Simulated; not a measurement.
`C[SiH](C)OP` and `C[SiH](C)C#N` differ in one atom or group.

PBE0-D4/def2-TZVP geometries, multiplicity 1. Each molecule was computed in one conformer, which needn't be the lowest.

```tsv
property	`C[SiH](C)OP`
HOMO energy (ωB97M-V/def2-TZVPP) / eV	-9.25
LUMO energy (ωB97M-V/def2-TZVPP) / eV	1.80
HOMO energy (B3LYP/def2-TZVPP) / eV	-6.81
LUMO energy (PBE0/def2-TZVPP) / eV	-0.06
size of the dipole moment (B3LYP/def2-TZVPP) / D	0.88
size of the dipole moment (PBE/def2-TZVPP) / D	1.01
```

(1) Give the same properties after the change, and the shifts. (Estimate.)

Answers

(1) Computed: 
| property | `C[SiH](C)C#N` | shift |
| --- | --- | --- |
| HOMO energy (ωB97M-V/def2-TZVPP) / eV | -11.49 | -2.24 |
| LUMO energy (ωB97M-V/def2-TZVPP) / eV | 1.69 | -0.11 |
| HOMO energy (B3LYP/def2-TZVPP) / eV | -9.01 | -2.20 |
| LUMO energy (PBE0/def2-TZVPP) / eV | -0.19 | -0.13 |
| size of the dipole moment (B3LYP/def2-TZVPP) / D | 4.23 | 3.35 |
| size of the dipole moment (PBE/def2-TZVPP) / D | 4.18 | 3.17 |

With PBE0 the HOMO falls by 2.24 eV and the LUMO falls by 0.13 eV, so the gap widens by about 2.11 eV. PBE moves the HOMO by -2.16 eV and ωB97M-V by -2.24 eV. Dipoles are sizes alone; their direction can turn.

B3LYP here is the variant with VWN-RPA as its local correlation; programs differ in this.

Positive LUMOs are unbound, so they and the gaps depend on the basis.

Wall-clock times of runs on species here (12 to 14 atoms): B97M-V/def2-TZVPP single point, 6 s; PBE0-D4/def2-TZVPP single point (2 runs), 2.5 to 15 s each; wB97M-V/def2-TZVPP single point (2 runs), 8.5 to 31 s each; PBE0-D4/def2-TZVP relaxation (2 runs), 15 to 64 s each; PBE0-D4/def2-TZVP vibrational analysis, 2.3 min. They ran on 4 threads of AMD EPYC 9R14 (where recorded). Some hosts were shared, and the program was a development build.
